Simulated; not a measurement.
All-electron atom: Ra3+ in [Hg] 6p5. All-electron calculation, Dirac Kohn-Sham, PBE, spin-unpolarised, spherical densities, finite nucleus; open shells fill j = l - 1/2 first; Fermi nuclear charge, rms radius 5.7211 fm. Program: a radial shooting solver on a logarithmic mesh with Libxc functionals.

Unscreened Slater integrals over Kohn-Sham orbitals (eV). Large and small components are both included.

\begin{tabular}{lr}
integral & value \\ \hline
F0(6p3/2,6p3/2) & 11.886 \\
F2(6p3/2,6p3/2) & 6.5442 \\
F0(6p3/2,6p1/2) & 12.481 \\
G2(6p3/2,6p1/2) & 6.5783 \\
F0(6p3/2,6s1/2) & 13.034 \\
G1(6p3/2,6s1/2) & 7.8761 \\
F0(6p3/2,5d5/2) & 14.478 \\
F2(6p3/2,5d5/2) & 4.7875 \\
G1(6p3/2,5d5/2) & 1.4806 \\
G3(6p3/2,5d5/2) & 1.3962 \\
F0(6p1/2,6p1/2) & 13.224 \\
F0(6p1/2,6s1/2) & 13.934 \\
G1(6p1/2,6s1/2) & 9.5427 \\
F0(6p1/2,5d5/2) & 15.859 \\
G3(6p1/2,5d5/2) & 2.0806 \\
F0(6s1/2,6s1/2) & 14.816 \\
F0(6s1/2,5d5/2) & 17.376 \\
G2(6s1/2,5d5/2) & 3.3277 \\
F0(5d5/2,5d5/2) & 24.296 \\
F2(5d5/2,5d5/2) & 12.868 \\
F4(5d5/2,5d5/2) & 8.7216 \\
\end{tabular}

Cost: the run behind this needed 0.23 s of wall time on one thread (processor not recorded).
